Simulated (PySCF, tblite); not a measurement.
Isomers of C3H2FN3. Calculated harmonic vibrations of the isolated species, GFN2-xTB (tblite), most abundant isotopes, no scaling. This tight-binding method is rough: wavenumbers can miss measured ones by several per cent, in bad cases by 10 to 20. One conformer each.

Electronic energies: PBE0/pcSseg-1 single points on the GFN2-xTB geometries (PySCF, gas phase).

```
   SMILES  electronic energy, lowest = 0 (kcal/mol)
Fc1ccnnn1                                      15.2
Fc1cnnnc1                                      20.9
Fc1cncnn1                                       0.0
```

Task: How do GFN2-xTB zero-point energies change the relative energies?

Result: 
```csv
SMILES,ZPE (kcal/mol),of it from modes above 1550 cm⁻¹,electronic (kcal/mol),"with ZPE, lowest = 0 (kcal/mol)",lowest mode (cm⁻¹),rings
Fc1cncnn1,33.6,8.8,0.0,0.0,132,1
Fc1ccnnn1,33.4,8.8,15.2,15.0,161,1
Fc1cnnnc1,33.3,8.8,20.9,20.6,150,1
```

The zero-point energies span 0.3 kcal/mol, from `Fc1cnnnc1` to `Fc1cncnn1`. The order is unchanged.

Task: And how do the electronic energies of GFN2-xTB itself compare?

Result: `Fc1cncnn1` 0.0; `Fc1ccnnn1` 11.9; `Fc1cnnnc1` 14.5 kcal/mol, lowest = 0. Against the energies above, taken from the same isomer `Fc1cncnn1`, the largest difference is 6.4 kcal/mol.

Task: What do entropy and thermal enthalpy add at 298.15 K and 1 bar (rigid rotor, harmonic oscillator, one conformer each)?

Result: 
```
   SMILES  point group  symmetry number  S (cal/(mol K))  H − H(0) (kcal/mol)  ZPE + H − H(0) − TS (kcal/mol)
Fc1cncnn1           Cs                1             74.4                 3.88                            15.3
Fc1ccnnn1           Cs                1             74.2                 3.87                            15.2
Fc1cnnnc1          C2v                2             73.0                 3.89                            15.4
```

Wall-clock times with 9 atoms in the input: PBE0/pcSseg-1 NMR shielding in PySCF (3 runs), 8.5 to 11 s each. They ran on one thread of Arm Neoverse V1 or Arm Neoverse V2. The times give a sense of scale. The hosts were shared with other jobs, which can slow a run.
